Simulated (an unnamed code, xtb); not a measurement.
## Ranking isomers of C4H11GeN

8 gas-phase structures of C4H11GeN, from a drawn sample of its isomers (lower ones may exist). Each was relaxed with GFN2-xTB; where two conformers were screened, the lower at r2SCAN-D4/def2-SVP is listed:

A. `[GeH3][NH]C1CCC1`, a singlet
B. `C/C=[N]/[GeH2][CH2]C`, a singlet
C. `[GeH3][C@@H]1CCNC1`, a singlet
D. `C=C[N](C)[GeH2][CH3]`, a singlet
E. `[GeH3][N]1CCCC1`, a singlet
F. `CN1C[CH2][GeH2][CH2]1`, a singlet
G. `C=CC[N](C)[GeH3]`, a singlet
H. `[CH3][Ge@H]([NH2])[CH]1CC1`, a singlet

Task: Estimate their order in r2SCAN-D4/def2-SVP energy at these geometries, lowest first.

Result: Calculated order at r2SCAN-D4/def2-SVP: H (0.0), E (0.3), B (1.8), D (3.7), F (5.2), C (5.5), A (14.5), G (21.7) kcal/mol. Less than 1 kcal/mol parts H and E; F and C, so the order within those pairs means little.

Energies above the lowest of each column, in kcal/mol; the last columns are at B3LYP/def2-SVP geometries and were run for some of them only (a dash: not run or not comparable):

```csv
structure,GFN2-xTB,HF/STO-3G,r2SCAN-D4/def2-SVP,B3LYP/def2-SVP,CCSD(T)/def2-SVP + ΔMP2/def2-TZVPP
H,28.1,26.6,0.0,4.4,0.0
E,0.0,0.0,0.3,2.8,5.4
B,23.0,27.6,1.8,0.0,2.6
D,23.1,35.8,3.7,4.4,7.2
F,16.3,12.6,5.2,10.5,–
C,12.7,9.7,5.5,9.3,10.1
A,11.8,21.2,14.5,–,–
G,28.4,50.7,21.7,–,–
```

CCSD(T)/def2-SVP + ΔMP2/def2-TZVPP puts H lowest of those it was run on; GFN2-xTB picks E, HF/STO-3G picks E, B3LYP/def2-SVP picks B. CCSD(T)/def2-SVP + ΔMP2/def2-TZVPP orders those it was run on as H (0.0), B (2.6), E (5.4), D (7.2), C (10.1) kcal/mol. Flexible structures stand in one conformer each, not always the lowest. Frequencies (GFN2-xTB) were run for B, C, D, E, H alone. The ΔMP2 step shifts differences by up to 8.3 kcal/mol, which makes them less sure. ΔMP2 is the change of the MP2 energy from the smaller to the larger basis.

Over these structures GFN2-xTB departs from r2SCAN-D4/def2-SVP by 8.7 kcal/mol on average once a common shift is removed. The r2SCAN-D4/def2-SVP energy: about 2.2 s on a shared host (unnamed code).

Hardware for the timed runs behind this: 4 threads of Arm Neoverse V2. The machines were shared with other jobs. The unnamed code was a development build.
